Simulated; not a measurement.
Reaction (substitution at a C–Zn bond): `[F][Zn][CH]1CO1` + H₂Se → `[SeH]C1CO1` + `[F][ZnH]`

Program: an electronic-structure code. Geometries: PBE0-D4/def2-TZVP. ΔE: electronic, gas phase. CCSD(T)/CBS is the MP2 limit (def2-TZVPP, def2-QZVPP) plus CCSD(T) − MP2 in def2-TZVPP, frozen cores. Functionals use def2-TZVPP. For Se outer-core shells are correlated without core-valence functions, which leaves a few kJ/mol of doubt a bond. Scalar relativity is left out up to krypton. One conformer a species, not always the lowest.

```tsv
level	ΔE (kJ/mol)	difference from CCSD(T)/CBS
BLYP-D4	13.2	-3.3
B97M-V	7.9	-8.6
PBE0-D4	12.7	-3.8
BHLYP-D4	11.0	-5.5
CAM-B3LYP-D4	13.5	-3.0
PBE-QIDH	13.5	-3.0
r2SCAN	14.7	-1.8
MP2/def2-SVP	21.8	5.3
HF/def2-QZVPP	9.6	-6.9
HF/CBS(def2)	9.7	-6.8
CCSD(T)/CBS	16.5	0
```

Largest T1 diagnostic among the species: 0.018.

At CCSD(T), def2-SVP lies +5.8 kJ/mol from the extrapolated value and def2-TZVPP −2.7 kJ/mol. The D4 term adds −3.8 kJ/mol with B3LYP and −1.9 kJ/mol with PBE0; it sums over pairs of atoms, weighted by their polarisabilities, and B3LYP, whose exchange is more repulsive, gets the larger term.

B3LYP here is the variant with VWN-RPA as its local correlation; programs differ in this.

CCSD(T)/CBS has its own doubt, a few kJ/mol and more with outer-core shells, so smaller differences from it don't rank the levels.

Wall times of runs on species here (3 to 8 atoms): BLYP-D4/def2-TZVPP single point (4 runs), 0.5 to 1.6 s each; PBE0-D4/def2-TZVP vibrational analysis (4 runs), 4.5 to 89 s each. They ran on 2 to 4 threads of various AMD EPYC and Arm Neoverse processors. The hosts were shared, so the times are rough. The program was a development build.
